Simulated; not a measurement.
Q: Species: the astatine ion At3.2+. Configuration: [Xe] 4f14 5d9.8 6s2 6p2 (fractional occupations, a model configuration). Calculated with a radial shooting solver on a logarithmic mesh with Libxc functionals: scalar-relativistic Kohn-Sham, SCAN, spin-unpolarised, spherical densities, finite nucleus; meta-GGA in the generalised Kohn-Sham scheme; Fermi nuclear charge, rms radius 5.5391 fm. Some entries of the table are withheld. Estimate them.

| orbital | occ. | eigenvalue (hartree) | <r^2> (bohr^2) | <1/r> (bohr^-1) |
|---|---|---|---|---|
| 1s | 2 | -3528.031 | 0.0003253 | 107.2 |
| 2s | 2 | -641.8329 | 0.004907 | 25.24 |
| 2p | 6 | -546.0833 | 0.004236 | 21.86 |
| 3s | 2 | -158.0830 | 0.03146 | 9.350 |
| 3p | 6 | -130.7800 | 0.03291 | 8.378 |
| 3d | 10 | -104.1021 | 0.02735 | 7.829 |
| 4s | 2 | -38.46537 | 0.1487 | 4.038 |
| 4p | 6 | -29.48498 | 0.1709 | 3.615 |
| 4d | 10 | (1) | 0.1902 | 3.257 |
| 4f | 14 | -8.48050 | 0.2071 | (2) |
| 5s | 2 | -8.21759 | 0.6972 | 1.735 |
| 5p | 6 | -5.62953 | 0.8965 | 1.499 |
| 5d | 9.8 | -2.71247 | 1.405 | 1.183 |
| 6s | 2 | -1.84504 | (3) | 0.7026 |
| 6p | 2 | -1.27675 | 5.508 | 0.5716 |

A: 
(1) 4d eigenvalue (hartree): -19.43336
(2) 4f <1/r> (bohr^-1): 2.883
(3) 6s <r^2> (bohr^2): 3.764

Cost: the calculation behind this took 0.13 s of wall time on one thread (processor not recorded).
